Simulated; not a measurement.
Results of a calculation; reference values are marked as such.
Ac54+, configuration [Ar] 3d10 4s2 4p5. Level of theory: Dirac Kohn-Sham, PBE, spin-unpolarised, spherical densities, finite nucleus; open shells are shared between the two j in proportion to 2j + 1; Fermi nuclear charge, rms radius 5.6697 fm (a radial shooting solver on a logarithmic mesh with Libxc functionals). Some entries of the table are withheld. Estimate them.

orbital     occ.  eigenvalue (eV)  <r^2> (bohr^2)  r(max) (bohr)
1s1/2          2        -109748.2       0.0002874       0.008617
2s1/2          2        -22661.38        0.004246        0.05102
2p1/2          2        -21960.83             (1)        0.03670
2p3/2          4        -18704.22             (2)        0.04523
3s1/2          2        -7753.191         0.02671         0.1428
3p1/2          2        -7441.485         0.02398         0.1323
3p3/2          4        -6670.977         0.02963         0.1488
3d3/2          4        -6181.581         0.02215         0.1145
3d5/2          6        -6020.444         0.02364         0.1189
4s1/2          2        -3703.970          0.1048         0.3020
4p1/2    1.66667        -3565.918          0.1021            (3)
4p3/2    3.33333        -3306.694          0.1187            (4)

Answer. 
(1) 2p1/2 <r^2> (bohr^2): 0.002943
(2) 2p3/2 <r^2> (bohr^2): 0.004104
(3) 4p1/2 r(max) (bohr): 0.2962
(4) 4p3/2 r(max) (bohr): 0.3219

The run behind this needed 0.07 s (wall time) on one thread (processor not recorded).
